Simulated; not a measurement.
Species: Cn. Configuration: [Hg] 5f14 6p5 6d10 7s2 7d1 (a chosen configuration; the ground configuration is not known).

Calculated with a radial shooting solver on a logarithmic mesh with Libxc functionals: scalar-relativistic Kohn-Sham, BLYP, spin-polarised, spherical densities, finite nucleus; open shells are filled with parallel spins first (spin-orbit coupling, left out, can overturn this in heavy ions); Fermi nuclear charge, rms radius 6.07 fm (estimated from 0.836 A^(1/3) + 0.57 fm).

Energy parts (eV):
| part | energy |
|---|---|
| total | -1276440.56 |
| kinetic | 1689074.40 |
| electron-nucleus | -3400665.84 |
| Hartree | 453756.86 |
| exchange-correlation | -18605.98 |

Orbitals (lengths in bohr, moments of r in powers of bohr; r(90%) holds 90 % of the orbital's charge):
orbital,occ.,eigenvalue (eV),<r>,r(90%)
1s up,1,-192171.8,0.009809,0.0187
1s down,1,-192171.7,0.009809,0.0187
2s up,1,-39123.50,0.04119,0.0652
2s down,1,-39123.45,0.04119,0.0652
2p up,3,-29401.90,0.04155,0.0684
2p down,3,-29401.83,0.04155,0.0684
3s up,1,-10486.01,0.1076,0.159
3s down,1,-10485.95,0.1076,0.159
3p up,3,-7892.593,0.1173,0.176
3p down,3,-7892.537,0.1173,0.176
3d up,5,-6316.104,0.1083,0.167
3d down,5,-6316.048,0.1083,0.167
4s up,1,-2995.769,0.2295,0.328
4s down,1,-2995.686,0.2295,0.328
4p up,3,-2156.730,0.2577,0.371
4p down,3,-2156.646,0.2577,0.371
4d up,5,-1557.057,0.2662,0.392
4d down,5,-1556.968,0.2662,0.392
4f up,7,-1000.208,0.2527,0.384
4f down,7,-1000.123,0.2527,0.384
5s up,1,-779.8958,0.4530,0.637
5s down,1,-779.7247,0.4530,0.637
5p up,3,-500.7309,0.5245,0.742
5p down,3,-500.5776,0.5245,0.742
5d up,5,-282.6339,0.5920,0.852
5d down,5,-282.4413,0.5917,0.851
6s up,1,-146.2587,0.9247,1.30
6s down,1,-145.5516,0.9242,1.30
5f up,7,-83.2673,0.7080,1.07
5f down,7,-82.9246,0.7070,1.06
6p up,3,-71.0825,1.156,1.65
6p down,2,-70.2911,1.158,1.65
6d up,5,-16.2932,1.649,2.47
6d down,5,-15.8122,1.663,2.50
7s up,1,-15.6073,2.301,3.34
7s down,1,-15.5027,2.310,3.35
7d up,1,-0.6418,10.02,15.0

The highest occupied level is 7d up at -0.642 eV. The spin density at the nucleus is -17.06 e/bohr^3 (1s -12.24, 2s 4.82, 3s 5.23, 4s 2.15, 5s 4.41, 6s -50.07, 7s 28.63). Summed over all electrons, <r^2> = 184.9 bohr^2, which gives a Langevin (diamagnetic) susceptibility term of -146 x 10^-6 cm^3/mol. The electron density at the nucleus is 4.056e+07 e/bohr^3 (large components only).

The calculation behind this took 0.5 s on one thread (processor not recorded).
